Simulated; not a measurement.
Values are calculated unless marked as measured or tabulated.
Th24+, configuration [Kr] 4d10 4f14 5s2 5p4.

Level of theory: scalar-relativistic Kohn-Sham, LDA (Slater exchange, VWN5 correlation), spin-polarised, spherical densities, finite nucleus; open shells are filled with parallel spins first (spin-orbit coupling, left out, can overturn this in heavy ions); Fermi nuclear charge, rms radius 5.7848 fm (a radial shooting solver on a logarithmic mesh with Libxc functionals).

Energy parts (eV):
total: -712795.80
kinetic: 830605.53
electron-nucleus: -1758545.62
Hartree: 226501.22
exchange-correlation: -11356.92

Orbitals (lengths in bohr, moments of r in powers of bohr; r(max) is where P^2 peaks; r(90%) holds 90 % of the orbital's charge):
| orbital | occ. | eigenvalue (eV) | r(90%) | r(max) |
|---|---|---|---|---|
| 1s up | 1 | -110426.8 | 0.0261 | 0.008461 |
| 1s down | 1 | -110426.2 | 0.0261 | 0.008461 |
| 2s up | 1 | -20963.33 | 0.0925 | 0.04999 |
| 2s down | 1 | -20962.95 | 0.0925 | 0.04999 |
| 2p up | 3 | -17660.90 | 0.0897 | 0.04243 |
| 2p down | 3 | -17660.39 | 0.0897 | 0.04243 |
| 3s up | 1 | -5684.298 | 0.224 | 0.1412 |
| 3s down | 1 | -5683.880 | 0.224 | 0.1413 |
| 3p up | 3 | -4761.229 | 0.234 | 0.1434 |
| 3p down | 3 | -4760.776 | 0.234 | 0.1434 |
| 3d up | 5 | -3930.800 | 0.220 | 0.1170 |
| 3d down | 5 | -3930.366 | 0.220 | 0.1170 |
| 4s up | 1 | -1846.219 | 0.472 | 0.3143 |
| 4s down | 1 | -1845.525 | 0.472 | 0.3143 |
| 4p up | 3 | -1542.151 | 0.511 | 0.3344 |
| 4p down | 3 | -1541.379 | 0.511 | 0.3344 |
| 4d up | 5 | -1226.615 | 0.541 | 0.3370 |
| 4d down | 5 | -1225.740 | 0.540 | 0.3370 |
| 4f up | 7 | -889.2605 | 0.556 | 0.2924 |
| 4f down | 7 | -888.3200 | 0.555 | 0.2923 |
| 5s up | 1 | -804.0210 | 0.915 | 0.6391 |
| 5s down | 1 | -800.4048 | 0.914 | 0.6382 |
| 5p up | 3 | -698.7322 | 0.998 | 0.6961 |
| 5p down | 1 | -694.9042 | 0.998 | 0.6953 |
| 5d up | 0 | -580.9077 | 1.10 | 0.7564 |
| 5d down | 0 | -577.1285 | 1.10 | 0.7559 |
| 6s up | 0 | -452.5672 | 1.53 | 1.140 |
| 6s down | 0 | -450.5525 | 1.54 | 1.142 |

The highest occupied level is 5p down at -694.90 eV. The electron density at the nucleus is 5.703e+06 e/bohr^3 (large components only). Summed over all electrons, <r^2> = 8.466 bohr^2, which gives a Langevin (diamagnetic) susceptibility term of -6.7 x 10^-6 cm^3/mol. Spin moment in Bohr magnetons: 2. For comparison, the ionisation energy in NIST's Atomic Spectra Database is 720 eV (theoretical). In exact Kohn-Sham theory the highest level is minus the ionisation energy, but local and semilocal functionals leave it too shallow, through self-interaction and a potential that decays too fast; potentials with the right tail come closer. The density falls to 0.001 e/bohr^3 at r = 1.57 bohr.

Time and hardware: the run behind this took 0.27 s of wall time on one thread (processor not recorded).
